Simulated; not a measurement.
`N#C[O][InH][F]` + HCl → `[F][InH][Cl]` + `N#CO`  (ligand exchange at the In–O bond)

Gas-phase electronic energies from the program, PBE0-D4/def2-TZVP geometries. CBS: MP2 limit from def2 TZ/QZ plus the TZ coupled-cluster correction, frozen cores. This one scheme is used for every species. Functionals use def2-TZVPP. B3LYP here is the variant with VWN-RPA as its local correlation; programs differ in this. HSE06 is defined as in plane-wave codes. Elements past krypton have def2 core potentials. For In outer-core shells are correlated without core-valence functions, which leaves a few kJ/mol of doubt a bond. One conformer a species, not always the lowest.

| level | ΔE (kcal/mol) | difference from CCSD(T)/CBS |
| --- | --- | --- |
| LDA (SPW92) | -12.7 | -1.0 |
| PBE-D4 | -12.0 | -0.3 |
| revPBE-D4 | -11.3 | 0.4 |
| BLYP-D4 | -10.5 | 1.2 |
| r2SCAN-D4 | -12.0 | -0.3 |
| B97M-V | -12.2 | -0.5 |
| PBE0-D4 | -13.3 | -1.6 |
| B3LYP-D4 | -11.8 | -0.1 |
| r2SCAN0-D4 | -13.2 | -1.5 |
| CAM-B3LYP-D4 | -11.9 | -0.2 |
| ωB97X-V | -12.4 | -0.7 |
| ωB97M-V | -13.1 | -1.4 |
| B2PLYP | -11.8 | -0.1 |
| PBE-QIDH | -13.1 | -1.4 |
| PBE | -12.4 | -0.7 |
| revPBE | -12.3 | -0.6 |
| BLYP | -11.2 | 0.5 |
| r2SCAN | -12.1 | -0.4 |
| PBE0 | -13.7 | -2.0 |
| B3LYP | -12.4 | -0.7 |
| r2SCANh | -12.7 | -1.0 |
| r2SCAN0 | -13.4 | -1.7 |
| HSE06 | -13.7 | -2.0 |
| BHLYP | -13.4 | -1.7 |
| CAM-B3LYP | -12.2 | -0.5 |
| LC-ωPBE | -12.6 | -0.9 |
| HF/def2-SVP | -15.2 | -3.5 |
| MP2/def2-SVP | -11.2 | 0.5 |
| CCSD/def2-SVP | -12.1 | -0.4 |
| CCSD(T)/def2-SVP | -11.7 | 0.0 |
| HF/def2-TZVPP | -14.3 | -2.6 |
| MP2/def2-TZVPP | -11.4 | 0.3 |
| SCS-MP2/def2-TZVPP | -11.2 | 0.5 |
| CCSD/def2-TZVPP | -11.8 | -0.1 |
| HF/def2-QZVPP | -13.9 | -2.2 |
| MP2/def2-QZVPP | -11.5 | 0.2 |
| SCS-MP2/def2-QZVPP | -11.3 | 0.4 |
| HF/CBS(def2) | -13.9 | -2.2 |
| MP2/CBS(def2) | -11.8 | -0.1 |
| CCSD/CBS(def2) | -12.2 | -0.5 |
| CCSD(T)/CBS | -11.7 | 0 |

Largest T1 diagnostic among the species: 0.017.

Leaving LDA and LC-ωPBE aside and taking each functional with its dispersion term where it has one, the values, not all of them listed here, spread over 2.9 kcal/mol, from HSE06-D4 to BLYP-D4. In def2-TZVPP, CCSD(T) changes the Hartree–Fock value by +3.0 kcal/mol (the triples alone add +0.5 kcal/mol) and MP2 changes it by +2.9 kcal/mol.

CCSD(T)/CBS has its own doubt, a few kJ/mol and more with outer-core shells, so smaller differences from it don't rank the levels.

Wall times of runs on species here (2 to 6 atoms): BLYP-D4/def2-TZVPP single point (4 runs), 0.2 to 2.7 s each on 2 threads; CAM-B3LYP-D4/def2-TZVPP single point (4 runs), 0.25 to 4.1 s each on 2 threads; r2SCAN0-D4/def2-TZVPP single point (4 runs), 0.55 to 6.5 s each on 2 threads; wB97M-V/def2-TZVPP single point (4 runs), 0.8 to 15 s each on 2 threads; CCSD(T)/def2-QZVPP single point (2 runs), 0.95 to 18 s each on 2 threads, plus one NVIDIA H100 GPU for one of the runs; PBE0-D4/def2-TZVP vibrational analysis (4 runs), 1.5 s to 2.2 min each on 2 threads. They ran on AMD EPYC 7R13 or Arm Neoverse V1 (where recorded). Some hosts and some GPUs were shared, and the program was a development build.
